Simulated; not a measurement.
Reactions of C2H6ClFSn (`C[C](F)(Cl)[SnH3]`).

Gas-phase electronic energies from the program, PBE0-D4/def2-TZVP geometries. CCSD(T)/CBS adds triple-zeta CCSD(T) − MP2 to the extrapolated MP2 energy (def2 sets, frozen cores). This one scheme is used for every species. Functionals use def2-TZVPP. def2 core potentials past Kr. For Br, Ge, Sn outer-core shells are correlated without core-valence functions, which leaves a few kJ/mol of doubt a bond. Scalar relativity is left out up to krypton. Each species was taken in one conformer, which may not be the lowest. Close contacts that the SMILES don't draw, and that count in the energies: Sn···O 2.65 Å in `CC(=O)[O][SnH3]`; Cl···B 2.08 Å in `BC(C)(F)Cl`.

```csv
reaction,CCSD(T)/CBS(def2) (kJ/mol)
`C[C](F)(Cl)[SnH3]` + `C=[N][GeH3]` → `C=[N][SnH3]` + `C[C](F)(Cl)[GeH3]`,0
`C[C](F)(Cl)[SnH3]` + `C=COC(C)=O` → `CC(=O)[O][SnH3]` + `C=CC(C)(F)Cl`,-132
`C[C](F)(Cl)[SnH3]` + `CS[S][GeH3]` → `CS[S][SnH3]` + `C[C](F)(Cl)[GeH3]`,-23
`C[C](F)(Cl)[SnH3]` + `FCC1=CC1` → `[SnH3][CH2]C1=CC1` + `CC(F)(F)Cl`,-71
`C[C](F)(Cl)[SnH3]` + `BOC` → `C[O][SnH3]` + `BC(C)(F)Cl`,89
`C[C](F)(Cl)[SnH3]` + H₂S → `[SH][SnH3]` + `CC(F)Cl`,?
`C[C](F)(Cl)[SnH3]` + HBr → `[Br][SnH3]` + `CC(F)Cl`,?
`C[C](F)(Cl)[SnH3]` + CH₃NH₂ → `N[CH2][SnH3]` + `CC(F)Cl`,-7
`C[C](F)(Cl)[SnH3]` + `[GeH3][Br]` → `[Br][SnH3]` + `C[C](F)(Cl)[GeH3]`,?
`C[C](F)(Cl)[SnH3]` + `[AlH2][SH]` → `[AlH2][S][SnH3]` + `CC(F)Cl`,-106
```

Task: Fill in the missing values. (Estimate.)

Result: Computed: `C[C](F)(Cl)[SnH3]` + H₂S → `[SH][SnH3]` + `CC(F)Cl`: -94.8 kJ/mol; `C[C](F)(Cl)[SnH3]` + HBr → `[Br][SnH3]` + `CC(F)Cl`: -142.0 kJ/mol; `C[C](F)(Cl)[SnH3]` + `[GeH3][Br]` → `[Br][SnH3]` + `C[C](F)(Cl)[GeH3]`: -35.2 kJ/mol.

Largest T1 diagnostic: 0.016, for `CC(=O)[O][SnH3]`.

Wall times of runs on species here (2 to 13 atoms): PBE0-D4/def2-TZVPP single point (25 runs), 0.25 to 7.5 s each on 2 to 4 threads, plus one NVIDIA H100 GPU for one of the runs; PBE0-D4/def2-TZVP vibrational analysis (21 runs), 2.9 s to 3.3 min each on 2 to 4 threads. They ran on various AMD EPYC, Arm Neoverse and Intel Xeon processors (where recorded). Some hosts and some GPUs were shared with other jobs. The program was a development build.
